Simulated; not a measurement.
The radium ion Ra4+, 84 electrons, occupied as [Hg] 6p3 5f1 (not the ground configuration).

Calculated with a radial shooting solver on a logarithmic mesh with Libxc functionals: Dirac Kohn-Sham, LDA (Slater exchange, VWN5 correlation), spin-unpolarised, spherical densities, finite nucleus; open shells fill j = l - 1/2 first; Fermi nuclear charge, rms radius 5.7211 fm.

Energy parts (eV):
total: -680880.50
kinetic: 814459.18
electron-nucleus: -1737817.33
Hartree: 254111.28
exchange-correlation: -11633.63

Orbitals (lengths in bohr, moments of r in powers of bohr):
orbital,occ.,eigenvalue (eV),<1/r>
1s1/2,2,-103858.6,113.3
2s1/2,2,-19100.03,28.39
2p1/2,2,-18411.57,28.38
2p3/2,4,-15339.72,21.64
3s1/2,2,-4763.301,10.37
3p1/2,2,-4446.676,10.29
3p3/2,4,-3747.579,8.519
3d3/2,4,-3230.457,8.425
3d5/2,6,-3085.332,8.051
4s1/2,2,-1194.130,4.438
4p1/2,2,-1052.907,4.332
4p3/2,4,-874.6650,3.717
4d3/2,4,-645.3200,3.533
4d5/2,6,-612.1919,3.401
4f5/2,6,-311.6192,3.113
4f7/2,8,-303.3803,3.063
5s1/2,2,-276.3380,1.931
5p1/2,2,-223.5472,1.818
5p3/2,4,-184.1235,1.592
5d3/2,4,-107.2509,1.355
5d5/2,6,-101.6515,1.307
6s1/2,2,-68.9261,0.8065
6p1/2,2,-54.1646,0.7176
6p3/2,1,-47.5308,0.6391
6d3/2,0,-29.3791,0.4867
5f5/2,1,-28.9649,0.7442
6d5/2,0,-28.6387,0.4747
5f7/2,0,-28.5345,0.7296
7s1/2,0,-27.2190,0.3896

The highest occupied level is 5f5/2 at -28.965 eV. The configuration is held as typed, so some empty levels lie below it. Summed over all electrons, <r^2> = 44.44 bohr^2, which gives a Langevin (diamagnetic) susceptibility term of -35.2 x 10^-6 cm^3/mol. The density falls to 0.001 e/bohr^3 at r = 3.55 bohr.

Run time: the run behind this took 0.16 s of wall time on one thread (processor not recorded).
